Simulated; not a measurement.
A nudged elastic band was laid between two geometries of C3H9ClSi (14 atoms, charge 0, multiplicity 1).

The calculation used UKS PBE0-D4/6-31G.

| Item | Value |
| --- | --- |
| movable images | 5 |
| climbing image | yes |
| spring | 5.0 eV/Å² |
| optimiser | quadratic models (default) |
| start path | through a guess of the saddle point |
| force threshold | 0.05 eV/Å |
| iteration limit | 60 |
| end points | relaxed |

First end point:

```xyz
14
Properties=species:S:1:pos:R:3
Si 0.187 0.452 0.724
C -0.206 -0.655 -0.772
C -1.363 -1.627 -0.526
C 1.608 1.667 0.425
H 1.401 2.290 -0.451
H 0.397 -0.368 1.966
Cl -1.617 1.641 1.136
H 0.716 -1.201 -1.020
H -0.423 -0.004 -1.628
H -2.288 -1.088 -0.296
H -1.150 -2.298 0.314
H -1.549 -2.248 -1.409
H 2.540 1.116 0.250
H 1.748 2.323 1.289
```

Last end point:

```xyz
14
Properties=species:S:1:pos:R:3
Si 0.281 0.991 1.928
C -0.221 -0.631 -1.743
C -0.995 -1.386 -0.665
C 1.715 1.654 1.255
H 0.419 0.144 -1.303
H 0.124 -0.219 2.777
Cl -1.635 1.918 1.586
H 0.423 -1.307 -2.317
H -0.902 -0.140 -2.448
H -1.659 -0.715 -0.108
H -0.316 -1.865 0.052
H -1.619 -2.175 -1.100
H 2.673 1.179 1.439
H 1.712 2.551 0.647
```

(1) What changes between the two ends?

(2) What energy profile does the band end with?

(3) What is the geometry of the highest image?

The band took 31 iterations and about 11 core-minutes.

## Answers

(1) Bonds broken: Si1–C2, C4–H5. Bonds formed: C2–H5. C3H9ClSi becomes C2H6 + CH3ClSi.

(2) The forces met the threshold. The highest image is number 3 of 0 to 6, 104.1 kcal/mol above the first end and 47.1 kcal/mol above the last; the last end lies 57.0 kcal/mol above the first. Beside the main top the profile has a ripple of under 15 meV (maxima at images 1, 3), which may be a very shallow well or noise. Neighbouring images differ by up to 4.5 eV, so the band resolves the path poorly. A vibrational analysis at the climbing image gives one clearly imaginary mode, 1154i cm⁻¹: a first-order saddle point. The orbitals stay closed-shell, which can raise the energy where a bond breaks towards radicals; this wasn't checked here. Limits of this set-up: no polarisation functions.

```csv
image,path coordinate (Å),energy (kcal/mol),Si1–C2 (Å),C4–H5 (Å),C2–H5 (Å)
0,0.00,0.0,1.90,1.09,3.37
1,2.29,1.2,1.90,1.10,3.17
2,4.58,0.8,1.90,1.10,3.28
3,6.86,104.1,2.20,1.78,1.31
4,8.26,63.8,3.19,2.50,1.09
5,9.66,57.2,3.83,3.19,1.10
6,11.06,57.0,4.04,3.24,1.10
```

(3) 
```xyz
14
Properties=species:S:1:pos:R:3
Si 0.095 0.818 1.029
C -0.248 -0.218 -0.879
C -0.994 -1.499 -0.514
C 1.776 1.274 0.626
H 0.901 0.036 -0.308
H -0.082 -0.324 1.974
Cl -1.859 1.921 1.177
H 0.425 -0.408 -1.736
H -0.904 0.579 -1.245
H -1.826 -1.299 0.168
H -0.329 -2.222 -0.029
H -1.408 -1.974 -1.409
H 2.508 1.442 1.414
H 1.945 1.875 -0.269
```

Time of the run: 5.6 min on 2 threads of Intel(R) Xeon(R) 6975P-C (Granite Rapids), on a shared host, peak memory 0.32 GiB.
